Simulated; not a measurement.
`[SiH3][O][GeH3]` + `BN[SiH2]C` → `BN([SiH3])[SiH2]C` + `[OH][GeH3]` at 700 K and 1 bar (ligand exchange at the Si–O bond).

Computed with an electronic-structure code on PBE0-D4/def2-TZVP structures; ΔE is electronic, products minus reactants. CCSD(T)/CBS is the MP2 limit (def2-TZVPP, def2-QZVPP) plus CCSD(T) − MP2 in def2-TZVPP, frozen cores. This one scheme is used for every species. For Ge outer-core shells are correlated without core-valence functions, which leaves a few kJ/mol of doubt a bond. Scalar relativity is left out up to krypton. One conformer a species, not always the lowest.

```
            species  CCSD(T)/CBS energy (Eh)  H − E (kJ/mol)  S (J/(mol·K))
  `[SiH3][O][GeH3]`              -2444.01593           207.2          446.8
        `BN[SiH2]C`               -411.50828           322.3          454.5
`BN([SiH3])[SiH2]C`               -701.80462           386.8          542.5
       `[OH][GeH3]`              -2153.69723           141.7          338.7
```

H − E and S are ideal-gas, rigid-rotor, harmonic terms from PBE0-D4/def2-TZVP, for one conformer and one mirror image of each species. 1 Eh = 2625.50 kJ/mol, R = 8.31446 J/(mol·K).

Problem. By hand: ΔE, ΔH, ΔS and ΔG.

Solution. ΔE = (-701.80462) + (-2153.69723) − (-2444.01593) − (-411.50828) = 0.02236 Eh = 58.7 kJ/mol. Δ(H − E) = 386.8 + 141.7 − 207.2 − 322.3 = -1.0, so ΔH = 57.7 kJ/mol. ΔS = 542.5 + 338.7 − 446.8 − 454.5 = -20.1 J/(mol·K). ΔG = 57.7 − 700 × (-20.1)/1000 = 71.8 kJ/mol.

Problem. By hand: the equilibrium constant, and the temperature at which ΔG would vanish if ΔH and ΔS stayed fixed.

Solution. log₁₀ K = −ΔG/(RT ln 10) = -5.4. ΔH and −TΔS have one sign here, so there is no such temperature.

ΔH outweighs TΔS. A doubt of 5 kJ/mol in ΔE shifts log₁₀ K by 0.4 here. Other conformers and mirror images would add mixing entropy, several J/(mol·K) or more a flexible species. Modes under 60 cm⁻¹, often nearly free rotors, make the harmonic entropy too high. These are equilibria of isolated gas molecules and say nothing of rates. Largest T1 diagnostic: 0.012 (customary marks: 0.02 for closed shells, 0.045 for open ones).

Wall-clock times of runs on species here (6 to 15 atoms): PBE0-D4/def2-TZVPP single point (4 runs), 0.4 to 5 s each on 2 to 4 threads, plus one NVIDIA H100 GPU for one of the runs; MP2/def2-QZVPP single point (2 runs), 3.6 to 14 s each on 2 threads, plus one NVIDIA H100 GPU for one of the runs; PBE0-D4/def2-TZVP relaxation (4 runs), 2.2 to 37 s each on 2 to 4 threads, plus one NVIDIA H100 GPU for one of the runs; PBE0-D4/def2-TZVP vibrational analysis (4 runs), 11 s to 3.8 min each on 2 to 4 threads, plus one NVIDIA H100 GPU for one of the runs. They ran on AMD EPYC 7R13 or Intel Xeon 6975P-C (where recorded). Some hosts and some GPUs were shared, and the program was a development build.
